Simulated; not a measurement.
Reactions of CH$_{6}$BBrSi, SMILES `[SiH3]BCBr`.

Isolated molecules relaxed with PBE0-D4/def2-TZVP; ΔE leaves out vibrations. CBS: MP2 limit from def2 TZ/QZ plus the TZ coupled-cluster correction, frozen cores. This one scheme is used for every species, atoms too. DFT in def2-TZVPP. No spin–orbit coupling; open shells (•) take unrestricted orbitals. Spin–orbit coupling would lower the free atoms: a little for B, C, Si; clearly for Br. def2 core potentials past Kr. Bonds to Br, In, Sc are less sure, by a few kJ/mol each and by 10 to 20 or more in all where they break to atoms, as the def2 sets lack core-valence functions. Scalar relativity is left out up to krypton. One conformer a species, not always the lowest. Close contacts that the SMILES don't draw, and that count in the energies: Br···B 2.29 Å in `[SiH3]BCBr`; Br···B 2.32 Å in `BCBr`.

| reaction | CCSD(T)/CBS(def2) (kJ/mol) |
| --- | --- |
| `[SiH3]BCBr` + dimethylamine → `CN(C)B[SiH3]` + `CBr` | ? |
| `[SiH3]BCBr` + `[OH][InH2]` → `[SiH3][O][InH2]` + `BCBr` | ? |
| `[SiH3]BCBr` → B• + Br• + C• + 6 H• + Si• | 3209 |
| `[SiH3]BCBr` + `B1C[SiH2]C1` → `[SiH3][SiH]1CBC1` + `BCBr` | -14 |
| `[SiH3]BCBr` → `BCBr` + `[SiH2]` | 226 |
| `[SiH3]BCBr` + CH₃NH₂ → `CNBCBr` + SiH₄ | -152 |
| `[SiH3]BCBr` + `NC(O)(O)F` → `NC(O)(F)O[SiH3]` + `BCBr` | -92 |
| `[SiH3]BCBr` + `[NH2][Sc]([OH])[OH]` → `[NH2][Sc]([OH])[O][SiH3]` + `BCBr` | -124 |
| `[SiH3]BCBr` + HCl → `[SiH3]BCl` + `CBr` | ? |
| `[SiH3]BCBr` → `B[SiH2]CBr` | 40 |

Fill in the missing values. (Estimate.)

The calculation gave: `[SiH3]BCBr` + dimethylamine → `CN(C)B[SiH3]` + `CBr`: -136.0 kJ/mol; `[SiH3]BCBr` + `[OH][InH2]` → `[SiH3][O][InH2]` + `BCBr`: -117.4 kJ/mol; `[SiH3]BCBr` + HCl → `[SiH3]BCl` + `CBr`: -66.0 kJ/mol.

Largest T1 diagnostic: 0.017, for `[OH][InH2]`.

Wall-clock times of runs on species here (2 to 15 atoms): PBE0-D4/def2-TZVPP single point (20 runs), 0.2 to 6 s each on 2 to 4 threads, plus one NVIDIA H100 GPU for one of the runs; CCSD(T)/def2-TZVPP single point (20 runs), 0.25 s to 17 min each on 2 to 4 threads, plus one NVIDIA H100 GPU for 2 of the runs. They ran on various AMD EPYC, Arm Neoverse and Intel Xeon processors (where recorded). Some hosts and some GPUs were shared, and the program was a development build.
